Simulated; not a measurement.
Input (CCSD(T)/aug-cc-pV(T+d)Z):
A basis named .json is the Basis Set Exchange file of that set.

Input:
```yaml
crystal:
  periodic: [false, false, false]
  atoms:
    - {symbol: Cl, position_ang: [-0.04437157, -1.69641557, 0.34948186]}
    - {symbol: Si, position_ang: [-0.52029828, 0.06651973, -0.60843415]}
    - {symbol: Cl, position_ang: [0.47564959, 1.64401686, 0.26999675]}
    - {symbol: H, position_ang: [-0.04755029, -0.04049805, -2.01305818]}
basis:
  gaussian:
    orbitals: aug-cc-pV_T+d_Z.json
magnetization: {spin_polarized: true, initial_magnetization: 1}
correlation: {method: ccsd_t, electrons: outside_noble_gas}
```

Output:

```
Functional definition: HF
integrals: 1.13 GiB planned
1098 factors; integrals over basis functions are off by at most 8.2e-4 eV
mean field: 0.78 GiB planned
mean field evaluation 1: about -32887.4825 eV, gradient 1.1e1 eV
mean field evaluation 2: about -32887.4861 eV, gradient 1.1e1 eV
mean field evaluation 4: about -32888.6909 eV, gradient 2.0e0 eV
mean field evaluation 8: about -32888.7622 eV, gradient 3.1e-3 eV
mean field evaluation 16: about -32888.7566 eV, gradient 2.5e-1 eV
mean field -32888.76220043 eV, -1208.6397180620 hartree, gradient 9.2e-6 eV, S^2 0.755468; 0 other end points of the search recorded, 0 dependent functions left out
15 core orbitals not correlated
reference -32888.76220043 eV, -1208.6397180620 hartree; 10, 9 occupied and 163, 164 virtual orbitals, 1098 factors
second order -13.15605387 eV of doubles, -0.00000000 eV of singles
coupled cluster: 1.50 GiB planned
cycle   1  -13.90808167 eV  change   -7.5e-1 eV  update   7.5e-2
cycle   2  -14.22575728 eV  change   -3.2e-1 eV  update   2.4e-2
cycle   3  -14.28623967 eV  change   -6.0e-2 eV  update   1.3e-2
cycle   4  -14.27889417 eV  change    7.3e-3 eV  update   4.6e-3
cycle   5  -14.27857274 eV  change    3.2e-4 eV  update   2.0e-3
cycle   6  -14.27901806 eV  change   -4.5e-4 eV  update   7.7e-4
cycle   7  -14.27912434 eV  change   -1.1e-4 eV  update   2.9e-4
cycle   8  -14.27922410 eV  change   -1.0e-4 eV  update   1.0e-4
cycle   9  -14.27921827 eV  change    5.8e-6 eV  update   4.2e-5
cycle  10  -14.27919603 eV  change    2.2e-5 eV  update   1.8e-5
perturbative correction -0.65454054 eV, -0.0240539213 hartree
Total energy: -32903.69593700 eV, -1209.1885227585 hartree
```

It need not be the lowest isomer of its formula.
